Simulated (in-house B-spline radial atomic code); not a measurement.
Radial electron density of No+, [Rn] 5f14 7s1. Level of theory: scalar-relativistic (X2C) BLYP, spin-polarised, spherical fractional occupations, Fermi nucleus of rms radius 5.89892 fm; calculated with an all-electron radial atomic-structure program (B-spline basis).

One-electron X2C: radii and densities carry no picture-change correction, so inner-shell <1/r> comes out high (for 1s by about 2 % at Z = 33, 5 % at 54, 10 % at 75, 30 % at 118) and <r> low.

Columns: r (bohr), 4πr²n(r) (electrons per bohr), bar.

```
0.000196    12.54 ###
0.000248    16.47 ###
0.000313     21.3 #####
0.000396    27.34 ######
0.000501    34.79 #######
0.000633    43.83 #########
  0.0008    54.73 ############
 0.00101    67.56 ##############
 0.00128    82.65 ##################
 0.00162    99.46 #####################
 0.00204      117 #########################
 0.00258      135 #############################
 0.00326    151.2 ################################
 0.00413    163.5 ###################################
 0.00522    169.3 ####################################
 0.00659    166.9 ###################################
 0.00833    156.6 #################################
  0.0105    142.6 ##############################
  0.0133    132.4 ############################
  0.0168    135.8 #############################
  0.0213    157.5 #################################
  0.0269    188.2 ########################################
   0.034    207.2 ############################################
   0.043    197.1 ##########################################
  0.0543    170.1 ####################################
  0.0687    164.1 ###################################
  0.0868    190.4 ########################################
    0.11    200.7 ###########################################
   0.139      162 ##################################
   0.175    131.3 ############################
   0.222    147.3 ###############################
    0.28    143.9 ###############################
   0.354    92.19 ####################
   0.448     57.7 ############
   0.566    55.67 ############
   0.715    48.09 ##########
   0.904    32.57 #######
    1.14    21.05 ####
    1.44    12.76 ###
    1.83    6.202 #
    2.31    2.483 #
    2.92   0.9518 
    3.69   0.4123 
    4.66   0.1606 
    5.89  0.04117 
    7.45 0.005753 
    9.42 0.0003797 
    11.9 1.002e-05
```

On this grid the curve has 4 maxima, near 0.00522, 0.034, 0.11, 0.222 bohr.

The 7s up radial function P(r) = rR(r), positive near the nucleus:

| r (bohr) | P |
| --- | --- |
| 0.000196 | 0.0186 |
| 0.000313 | 0.0242 |
| 0.000501 | 0.03081 |
| 0.0008 | 0.03839 |
| 0.00128 | 0.04659 |
| 0.00204 | 0.05408 |
| 0.00326 | 0.05828 |
| 0.00522 | 0.0542 |
| 0.00833 | 0.035 |
| 0.0133 | -0.004085 |
| 0.0213 | -0.05298 |
| 0.034 | -0.06777 |
| 0.0543 | 0.003794 |
| 0.0868 | 0.09497 |
| 0.139 | -0.003539 |
| 0.222 | -0.1282 |
| 0.354 | 0.1095 |
| 0.566 | 0.08414 |
| 0.904 | -0.2816 |
| 1.44 | -0.01064 |
| 2.31 | 0.5345 |
| 3.69 | 0.5591 |
| 5.89 | 0.2 |
| 9.42 | 0.01944 |

Timing: the calculation behind this needed 0.87 s of wall time on one thread (processor not recorded).
